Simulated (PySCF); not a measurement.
CH₄Cl₄Si₂ (SMILES Cl[SiH2]C[Si](Cl)(Cl)Cl), singlet, at the geometry of the source list. Base run: CASSCF(4,6)/STO-3G (PySCF).

Here is a job for PySCF.
```python
from pyscf import gto, scf, mcscf
import numpy

mol = gto.M(
    atom='''
Si    1.50570000   -0.15060000    0.72030000
Cl    2.66980000    0.95260000   -0.48620000
C    -0.01590000   -0.73810000   -0.28330000
Si   -1.45800000    0.49130000   -0.43470000
Cl   -2.89270000   -0.27620000   -1.63870000
Cl   -2.25110000    0.80450000    1.40200000
Cl   -0.83520000    2.25470000   -1.19040000
H     1.09670000    0.66070000    1.86250000
H     2.25490000   -1.32830000    1.15940000
H    -0.39160000   -1.65370000    0.17320000
H     0.31740000   -1.01680000   -1.28400000
''',
    basis='sto-3g',
    verbose=3,
)

mf = scf.RHF(mol)
mf.kernel()
mc = mcscf.CASSCF(mf, 6, 4)
mc.fix_spin_(ss=0.0)
mc.kernel()
occ = numpy.linalg.eigvalsh(mc.fcisolver.make_rdm1(mc.ci, mc.ncas, mc.nelecas))[::-1]
ss = mc.fcisolver.spin_square(mc.ci, mc.ncas, mc.nelecas)[0]
print('natural occupations', occ.round(4), ' <S^2>', round(ss, 4))
```

Each row names what was changed in the base input (with any setting that the change needs).

```
change                                            ΔE vs base (mEh)            natural occupations  <S^2> of the state  core-seconds (rough)        outcome
------------------------------------------------  ----------------  -----------------------------  ------------------  --------------------  -------------
base                                                         0.000  1.98 1.97 0.02 0.02 0.00 0.00                0.00                    10      converged
correction = SC-NEVPT2                                         ___  1.98 1.97 0.02 0.02 0.00 0.00                0.00                    10      converged
active space = 6 electrons, 4 orbitals                           -                              -                   -                     -  not converged
orbitals = fixed (CASCI)                                    33.680  2.00 2.00 0.00 0.00 0.00 0.00                0.00                     2      converged
conv_tol = 1e-5                                              0.010  1.98 1.97 0.02 0.02 0.00 0.00                0.00                    10      converged
active space = 4 electrons, 3 orbitals                         ___                            ___                0.00                    10      converged
fix_spin_ = off                                              0.000  1.98 1.97 0.02 0.02 0.00 0.00                0.00                     8      converged
solver = newton                                              0.000  1.98 1.97 0.02 0.02 0.00 0.00                0.00                     9      converged
active space = 6 electrons, 6 orbitals                           -                              -                   -                     -  not converged
orbitals = fixed (CASCI); correction = SC-NEVPT2            -108.6  2.00 2.00 0.00 0.00 0.00 0.00                0.00                     2      converged
active space = 8 electrons, 6 orbitals                       0.775  2.00 2.00 1.98 1.97 0.02 0.02                0.00                    30      converged
```

What belongs in the gaps?


- correction = SC-NEVPT2, ΔE vs base (mEh): -118.1
- active space = 4 electrons, 3 orbitals, ΔE vs base (mEh): 20.323
- active space = 4 electrons, 3 orbitals, natural occupations: 2.00 1.98 0.02

Active orbitals are taken around the Fermi level unless the row says otherwise; CASSCF can end in different local minima, and two programs can end on different orbitals. State-averaged rows give the lowest state.
